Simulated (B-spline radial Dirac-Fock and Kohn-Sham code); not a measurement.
# Form factor and incoherent scattering function of U⁵⁵⁺

System: uranium as U⁵⁵⁺, configuration [Kr] 4d1.

Input file task.json (cfg lists n, l and occupation; rrms is the nuclear radius in fm):

```json
{"items": [{
  "Z": 92,
  "q": 55,
  "cfg": [[1, 0, 2], [2, 0, 2], [2, 1, 6], [3, 0, 2], [3, 1, 6], [3, 2, 10], [4, 0, 2], [4, 1, 6], [4, 2, 1]],
  "A": 238,
  "rrms": 5.8571,
  "do": ["scatter"],
  "s": [0.0, 0.05, 0.1, 0.15, 0.2, 0.25, 0.3, 0.35, 0.4, 0.45, 0.5, 0.6, 0.7, 0.8, 0.9, 1.0, 1.1, 1.2, 1.4, 1.6, 1.8, 2.0, 2.5, 3.0, 3.5, 4.0, 5.0, 6.0],
  "pz": [0, 0.1, 0.2, 0.3, 0.4, 0.5, 0.6, 0.8, 1.0, 1.2, 1.4, 1.6, 1.8, 2.0, 2.5, 3.0, 4.0, 5.0, 7.0, 10.0, 15.0, 20.0, 30.0, 40.0, 60.0, 100.0],
  "hv_scatter": [1000, 2000, 20000, 30000, 50000, 100000, 200000, 500000]
}]}
```

Command: `python xray_run.py task.json out`

Model: Dirac-Fock orbitals of the configuration average with a finite nucleus. Program: a radial atomic solver. f₀ is the Fourier transform of the spherical electron density, S the Waller-Hartree incoherent function, and s = sin θ/λ.

```tsv
s (Å⁻¹)	f₀	S
0	37.000	0.000
0.05	36.975	0.024
0.1	36.899	0.097
0.15	36.774	0.218
0.2	36.600	0.384
0.25	36.378	0.594
0.3	36.110	0.846
0.35	35.798	1.135
0.4	35.444	1.460
0.45	35.051	1.815
0.5	34.621	2.198
0.6	33.661	3.032
0.7	32.591	3.931
0.8	31.434	4.869
0.9	30.218	5.824
1	28.968	6.779
1.1	27.706	7.722
1.2	26.453	8.645
1.4	24.043	10.413
1.6	21.839	12.065
1.8	19.887	13.591
2	18.191	14.985
2.5	14.871	17.907
3	12.370	20.226
3.5	10.302	22.210
4	8.588	23.966
5	6.285	26.873
6	5.152	29.058
```

f₀ starts at the number of electrons, 37, and has fallen to half at s ≈ 1.96 Å⁻¹. The sum of ⟨r²⟩ over the electrons is 1.371 bohr².

Values without a named source are computed, but for edge energies of neutral atoms, which are taken from tables.
